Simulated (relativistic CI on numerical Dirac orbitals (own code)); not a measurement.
**Energy levels of Md XCV**

Method of calculation: Dirac-Coulomb-Breit CI, orbitals from a KLI potential per configuration, a model potential for QED, unscaled Slater integrals (own radial code, finite nucleus).

Configurations in the expansion (outside the closed core 1s2): 2s2 2p3, 2s 2p4, 2p5, 2s2 2p2 3s, 2s2 2p2 3p, 2s2 2p2 3d, 2p4 3s, 2p4 3p, 2p4 3d, 2s 2p3 3s, 2s 2p3 3p, 2s 2p3 3d, 2s2 2p2 4s, 2s2 2p2 4p, 2s2 2p2 4d, 2s2 2p2 4f. Levels of other configurations are missing.

The lowest level is 2s2 2p3 2P°_3/2, with 50 % of that term; Hund's rules for 2s2 2p3 give 4S° with J = 3/2, of which the calculation keeps J, while another term leads.

| No. | Configuration | Term | J | E (eV) | % | Next component (%) | Landé g | jj configuration (%) |
| --- | --- | --- | --- | --- | --- | --- | --- | --- |
| 1 | 2s2 2p3 | 2P° | 3/2 | 0.0 | 50 | 28 2D° | 1.268 | 2p3/2 (100) |
| 2 | 2s2 2p3 | 4S° | 3/2 | 6344.1 | 56 | 44 2D° | 1.405 | 2p1/2 2p3/2^2 (100) |
| 3 | 2s2 2p3 | 2D° | 5/2 | 6361.9 | 100 |  | 1.123 | 2p1/2 2p3/2^2 (100) |
| 4 | 2s2 2p3 | 2P° | 1/2 | 6455.6 | 100 |  | 0.560 | 2p1/2 2p3/2^2 (100) |
| 5 | 2s 2p4 | 4P | 5/2 | 6931.2 | 68 | 32 2D | 1.395 | 2s 2p3/2^2 (100) |
| 6 | 2s 2p4 | 2S | 1/2 | 7102.4 | 66 | 23 4P | 1.909 | 2s 2p3/2^2 (100) |
| 7 | 2s 2p4 | 2P | 3/2 | 7104.4 | 54 | 34 2D | 1.138 | 2s 2p3/2^2 (100) |
| 8 | 2s2 2p3 | 2P° | 3/2 | 12833.2 | 50 | 28 2D° | 1.260 | 2p3/2^3 (99) |
| 9 | 2s 2p4 | 4P | 3/2 | 13333.0 | 87 | 9 2D | 1.565 | 2s 2p1/2 2p3/2^3 (100) |
| 10 | 2s 2p4 | 2D | 5/2 | 13374.8 | 68 | 32 4P | 1.246 | 2s 2p1/2 2p3/2^3 (100) |
| 11 | 2s 2p4 | 2P | 1/2 | 13498.0 | 66 | 34 4P | 1.300 | 2s 2p1/2 2p3/2^3 (100) |
| 12 | 2s 2p4 | 2D | 3/2 | 13498.6 | 57 | 42 2P | 0.953 | 2s 2p1/2 2p3/2^3 (100) |
| 13 | 2p5 | 2P° | 3/2 | 14147.5 | 99 |  | 1.264 | 2p3/2^3 (99) |
| 14 | 2s2 2p2 3s | 4P | 1/2 | 15992.2 | 45 | 33 2S | 1.961 | 2p1/2^2 3s (100) |
| 15 | 2s2 2p2 3p | 2P° | 1/2 | 16169.5 | 48 | 37 4D° | 0.623 | 2p1/2^2 3p1/2 (100) |
| 16 | 2s2 2p2 3p | 2P° | 3/2 | 18057.5 | 36 | 19 4D° | 1.304 | 2p1/2^2 3p3/2 (100) |
| 17 | 2s2 2p2 3d | 2D | 3/2 | 18182.8 | 44 | 31 4F | 0.769 | 2p1/2^2 3d3/2 (100) |
| 18 | 2s2 2p2 3d | 2D | 5/2 | 18606.6 | 38 | 18 4D | 1.173 | 2p1/2^2 3d5/2 (100) |
| 19 | 2s 2p4 | 4P | 1/2 | 19901.8 | 43 | 34 2S | 1.872 | 2s 2p3/2^4 (100) |
| 20 | 2p5 | 2P° | 1/2 | 20553.8 | 100 |  | 0.560 | 2p1/2 2p3/2^4 (100) |
| 21 | 2s2 2p2 3s | 4P | 3/2 | 22375.3 | 88 | 9 2P | 1.623 | 2p1/2 2p3/2 3s (100) |
| 22 | 2s2 2p2 3s | 2D | 5/2 | 22390.4 | 66 | 34 4P | 1.264 | 2p1/2 2p3/2 3s (100) |
| 23 | 2s2 2p2 3s | 2P | 1/2 | 22390.8 | 67 | 33 4P | 1.265 | 2p1/2 2p3/2 3s (100) |
| 24 | 2s2 2p2 3s | 2D | 3/2 | 22403.1 | 64 | 35 2P | 0.905 | 2p1/2 2p3/2 3s (100) |
| 25 | 2s2 2p2 3p | 4P° | 1/2 | 22546.8 | 50 | 28 4D° | 1.707 | 2p1/2 2p3/2 3p1/2 (100) |
| 26 | 2s2 2p2 3p | 4D° | 3/2 | 22551.1 | 53 | 24 2D° | 1.087 | 2p1/2 2p3/2 3p1/2 (100) |
| 27 | 2s2 2p2 3p | 2F° | 5/2 | 22559.6 | 51 | 30 2D° | 0.998 | 2p1/2 2p3/2 3p1/2 (100) |
| 28 | 2s2 2p2 3p | 2P° | 3/2 | 22648.9 | 43 | 24 2D° | 1.263 | 2p1/2 2p3/2 3p1/2 (99) |
| 29 | 2s 2p3 3s | 4P° | 5/2 | 22903.5 | 50 | 23 6S° | 1.536 | 2s 2p3/2 3s (100) |
| 30 | 2s 2p3 3s | 2P° | 3/2 | 22953.5 | 35 | 23 4S° | 1.367 | 2s 2p3/2 3s (99) |
| 31 | 2s 2p3 3s | 2P° | 1/2 | 23058.1 | 44 | 29 4D° | 0.811 | 2s 2p3/2 3s (100) |
| 32 | 2s 2p3 3s | 2P° | 3/2 | 23078.3 | 41 | 22 4S° | 1.343 | 2s 2p3/2 3s (100) |
| 33 | 2s 2p3 3p | 2D | 5/2 | 23092.4 | 27 | 21 4P | 1.271 | 2s 2p3/2 3p1/2 (100) |
| 34 | 2s 2p3 3p | 4P | 3/2 | 23096.4 | 30 | 19 6P | 1.593 | 2s 2p3/2 3p1/2 (100) |
| 35 | 2s 2p3 3p | 2P | 1/2 | 23233.3 | 37 | 29 4P | 1.254 | 2s 2p3/2 3p1/2 (100) |
| 36 | 2s 2p3 3p | 2D | 3/2 | 23234.5 | 36 | 20 4F | 0.939 | 2s 2p3/2 3p1/2 (100) |
| 37 | 2s2 2p2 4s | 4P | 1/2 | 23576.9 | 45 | 33 2S | 1.977 | 2p1/2^2 4s (100) |
| 38 | 2s2 2p2 4p | 2P° | 1/2 | 23648.7 | 48 | 37 4D° | 0.642 | 2p1/2^2 4p1/2 (100) |
| 39 | 2s2 2p2 3p | 4D° | 5/2 | 24424.4 | 51 | 36 4P° | 1.386 | 2p1/2 2p3/2 3p3/2 (100) |
| 40 | 2s2 2p2 4p | 2P° | 3/2 | 24424.4 | 35 | 18 4D° | 1.311 | 2p1/2^2 4p3/2 (97) |
| 41 | 2s2 2p2 3p | 2P° | 1/2 | 24429.0 | 38 | 29 4P° | 1.537 | 2p1/2 2p3/2 3p3/2 (100) |
| 42 | 2s2 2p2 3p | 2D° | 3/2 | 24433.2 | 51 | 29 2P° | 1.066 | 2p1/2 2p3/2 3p3/2 (98) |
| 43 | 2s2 2p2 3p | 2F° | 7/2 | 24435.2 | 66 | 34 4D° | 1.181 | 2p1/2 2p3/2 3p3/2 (100) |
| 44 | 2s2 2p2 4d | 2D | 3/2 | 24472.6 | 44 | 31 4F | 0.782 | 2p1/2^2 4d3/2 (100) |
| 45 | 2s2 2p2 3p | 4S° | 3/2 | 24476.4 | 35 | 28 2D° | 1.412 | 2p1/2 2p3/2 3p3/2 (99) |
| 46 | 2s2 2p2 3p | 2D° | 5/2 | 24482.5 | 68 | 14 2F° | 1.140 | 2p1/2 2p3/2 3p3/2 (100) |
| 47 | 2s2 2p2 3p | 2P° | 1/2 | 24523.4 | 88 | 8 4D° | 0.557 | 2p1/2 2p3/2 3p3/2 (100) |
| 48 | 2s2 2p2 3d | 4F | 5/2 | 24572.1 | 50 | 40 2F | 0.925 | 2p1/2 2p3/2 3d3/2 (100) |
| 49 | 2s2 2p2 3d | 4F | 3/2 | 24574.6 | 43 | 26 2P | 0.911 | 2p1/2 2p3/2 3d3/2 (100) |
| 50 | 2s2 2p2 3d | 2G | 7/2 | 24587.4 | 58 | 25 2F | 0.958 | 2p1/2 2p3/2 3d3/2 (100) |
| 51 | 2s2 2p2 3d | 4D | 1/2 | 24587.9 | 76 | 16 2P | 0.307 | 2p1/2 2p3/2 3d3/2 (100) |
| 52 | 2s2 2p2 3d | 2D | 5/2 | 24602.9 | 36 | 29 2F | 1.091 | 2p1/2 2p3/2 3d3/2 (92) |
| 53 | 2s2 2p2 3d | 2D | 3/2 | 24612.8 | 48 | 24 2P | 1.060 | 2p1/2 2p3/2 3d3/2 (100) |
| 54 | 2s2 2p2 3d | 2P | 1/2 | 24629.6 | 40 | 28 4P | 1.437 | 2p1/2 2p3/2 3d3/2 (100) |
| 55 | 2s2 2p2 4d | 2D | 5/2 | 24657.6 | 35 | 16 4D | 1.179 | 2p1/2^2 4d5/2 (92) |
| 56 | 2s2 2p2 4f | 2F° | 5/2 | 24673.5 | 43 | 29 4G° | 0.841 | 2p1/2^2 4f5/2 (100) |
| 57 | 2s2 2p2 4f | 2F° | 7/2 | 24754.7 | 38 | 17 2G° | 1.128 | 2p1/2^2 4f7/2 (100) |
| 58 | 2s 2p3 3p | 4D | 7/2 | 24946.1 | 41 | 19 6P | 1.356 | 2s 2p3/2 3p3/2 (80) |
| 59 | 2s 2p3 3p | 2P | 3/2 | 24969.8 | 30 | 26 4P | 1.445 | 2s 2p3/2 3p3/2 (92) |
| 60 | 2s2 2p2 3d | 4D | 7/2 | 24984.0 | 37 | 32 4F | 1.294 | 2p1/2 2p3/2 3d5/2 (81) |
| 61 | 2s2 2p2 3d | 2G | 9/2 | 24990.6 | 66 | 34 4F | 1.136 | 2p1/2 2p3/2 3d5/2 (100) |
| 62 | 2s 2p3 3p | 4P | 5/2 | 24995.7 | 33 | 24 2D | 1.359 | 2s 2p3/2 3p3/2 (82) |
| 63 | 2s2 2p2 3d | 2P | 3/2 | 25001.7 | 41 | 20 4P | 1.300 | 2p1/2 2p3/2 3d5/2 (92) |
| 64 | 2s2 2p2 3d | 2F | 5/2 | 25002.0 | 43 | 24 2D | 1.077 | 2p1/2 2p3/2 3d5/2 (100) |
| 65 | 2s 2p3 3p | 2P | 1/2 | 25010.0 | 42 | 25 4P | 1.297 | 2s 2p3/2 3p3/2 (100) |
| 66 | 2s2 2p2 3d | 2D | 5/2 | 25024.6 | 37 | 30 4P | 1.271 | 2p1/2 2p3/2 3d5/2 (81) |
| 67 | 2s2 2p2 3d | 2F | 7/2 | 25028.0 | 72 | 14 4F | 1.107 | 2p1/2 2p3/2 3d5/2 (99) |
| 68 | 2s2 2p2 3d | 2D | 3/2 | 25045.6 | 58 | 26 2P | 0.932 | 2p1/2 2p3/2 3d5/2 (99) |
| 69 | 2s2 2p2 3d | 2P | 1/2 | 25048.4 | 53 | 38 2S | 1.287 | 2p1/2 2p3/2 3d5/2 (97) |
| 70 | 2s 2p3 3d | 4D° | 5/2 | 25101.5 | 29 | 18 4F° | 1.188 | 2s 2p3/2 3d3/2 (100) |

Energies count from the lowest computed level; ° marks odd parity. Filled j subshells are mostly left out of the jj labels.

The mean weight of the leading LS term, summed over parents, in these 70 levels is 52 %, and that of the leading jj configuration (from the same eigenvectors) 98 %, so jj coupling describes them better and the LS labels are nominal.

At this charge energies of transitions that change n are usually good to better than 1 %, and those within a shell (Δn = 0) to a few per cent.

LS names give the leading component of a level, which can be under half, so a name can repeat, a term be missing and a line seem to break the LS rules.

Cost: the run behind this needed 0.73 s of wall time on one thread (processor not recorded).
